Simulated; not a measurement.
Four-centre ligand exchange

Start structure (CH10AsNSi, closed shell), relaxed at PBE0-D4/def2-TZVP:

Si1  (-0.349, -0.870, 0.994)
N2  (0.811, 0.294, 1.524)
H3  (-0.740, -1.876, 2.031)
H4  (0.297, -1.624, -0.116)
C5  (-1.888, 0.012, 0.425)
H6  (1.379, 1.052, -1.215)
As7  (0.946, 0.540, -2.579)
H8  (0.547, 0.969, 2.225)
H9  (1.766, 0.003, 1.665)
H10  (-1.667, 0.690, -0.402)
H11  (-2.638, -0.708, 0.089)
H12  (-2.329, 0.593, 1.239)
H13  (1.880, 1.493, -3.313)
H14  (1.986, -0.568, -2.567)
(Å)

The step: CH₇NSi ([CH3][SiH2][NH2]) + AsH₃ → CH₇AsSi ([CH3][SiH2][AsH2]) + NH₃; bonds formed: Si1–As7, N2–H6; bonds broken: Si1–N2, H6–As7. Computed with an electronic-structure code (basis: def2-TZVPP and def2-QZVPP); correlated methods freeze the cores. Filled d shells of the heavier atoms are correlated. The def2 sets are not built for correlating such inner shells, so the correlated values are less sure here. Extrapolation: Hartree–Fock as exp(−7.88 √X), correlation as X^−2.97. Energies below are by CCSD(T) at an estimated basis limit (MP2 extrapolated from triple and quadruple zeta, plus CCSD(T) − MP2 in triple zeta).

Question: What are the electronic barrier and the energy of the step, from the start structure to the end structure? (To be estimated.)

Answer: The calculation gives: Barrier 141.3 kJ/mol; step energy 11.2 kJ/mol (uphill); reverse barrier, their difference, 130.1 kJ/mol. Barrier and step energy count from the start structure, the reverse barrier from the end structure.

The saddle point: One imaginary mode of 230i cm⁻¹.
| pair | start (Å) | saddle (Å) | end (Å) |
| --- | --- | --- | --- |
| Si1–As7 | 4.05 | 3.14 | 2.37 |
| N2–H6 | 2.90 | 1.08 | 1.01 |
| Si1–N2 | 1.73 | 1.87 | 3.65 |
| H6–As7 | 1.52 | 2.23 | 4.27 |

Zero-point energy (harmonic, PBE0-D4): ZPE is 268.5 kJ/mol at the start and 274.9 kJ/mol at the saddle, so the barrier goes from 141.3 to 147.7 kJ/mol.

T1 diagnostic: at most 0.012.

Labels in which every atom is bracketed show which atoms are joined, not bond orders.

For scale, one of the runs: CCSD(T)/def2-TZVPP, 292 basis functions, launched by `dft run in.yaml --threads 8 --pin off --events-out ev --progress --plain --max-ram 19148MiB`. Time: 3.5 min of wall clock on 8 CPU threads of an Arm Neoverse V2; the host was shared. Peak host memory: 8.8 GiB.
